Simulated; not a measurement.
All-electron atom: Ta53+ in [Ar] 3d1.5 4d0.5 (fractional occupations, a model configuration). Method: scalar-relativistic Kohn-Sham, BLYP, spin-unpolarised, spherical densities, finite nucleus; Fermi nuclear charge, rms radius 5.3507 fm; computed with a radial shooting solver on a logarithmic mesh with Libxc functionals.

Unscreened Slater integrals over Kohn-Sham orbitals (eV). Empty in this configuration: 4s.

\begin{tabular}{lr}
integral & value \\ \hline
F0(4d,4d) & 68.467 \\
F2(4d,4d) & 34.581 \\
F4(4d,4d) & 23.647 \\
F0(4d,3d) & 86.509 \\
F2(4d,3d) & 27.774 \\
F4(4d,3d) & 14.363 \\
G0(4d,3d) & 8.5183 \\
G2(4d,3d) & 11.313 \\
G4(4d,3d) & 9.0719 \\
F0(4d,3p) & 83.780 \\
F2(4d,3p) & 27.949 \\
G1(4d,3p) & 7.2658 \\
G3(4d,3p) & 7.4957 \\
F0(4d,3s) & 83.452 \\
G2(4d,3s) & 7.3589 \\
F0(4d,4s) & 67.250 \\
G2(4d,4s) & 32.099 \\
F0(3d,3d) & 146.10 \\
F2(3d,3d) & 75.680 \\
F4(3d,3d) & 48.998 \\
F0(3d,3p) & 135.11 \\
F2(3d,3p) & 64.790 \\
G1(3d,3p) & 68.279 \\
G3(3d,3p) & 45.989 \\
F0(3d,3s) & 133.87 \\
G2(3d,3s) & 52.761 \\
F0(3d,4s) & 83.139 \\
G2(3d,4s) & 7.9820 \\
F0(3p,3p) & 128.81 \\
F2(3p,3p) & 64.434 \\
F0(3p,3s) & 127.57 \\
G1(3p,3s) & 82.791 \\
F0(3p,4s) & 81.367 \\
G1(3p,4s) & 8.5810 \\
F0(3s,3s) & 126.69 \\
F0(3s,4s) & 81.075 \\
G0(3s,4s) & 6.5875 \\
F0(4s,4s) & 66.394 \\
\end{tabular}

Derived for the open shells (J is the average intra-shell exchange parameter used in DFT+U). 3d: Racah B = F2/49 - 5 F4/441 = 0.9889 eV, C = 35 F4/441 = 3.889 eV, C/B = 3.93, F4/F2 = 0.647, J = (F2 + F4)/14 = 8.906 eV. 4d: Racah B = F2/49 - 5 F4/441 = 0.4376 eV, C = 35 F4/441 = 1.877 eV, C/B = 4.29, F4/F2 = 0.684, J = (F2 + F4)/14 = 4.159 eV.

Time and hardware: the calculation behind this took 0.08 s of wall time on one thread of Arm Neoverse V2. The host was shared with other jobs, which can slow a run.
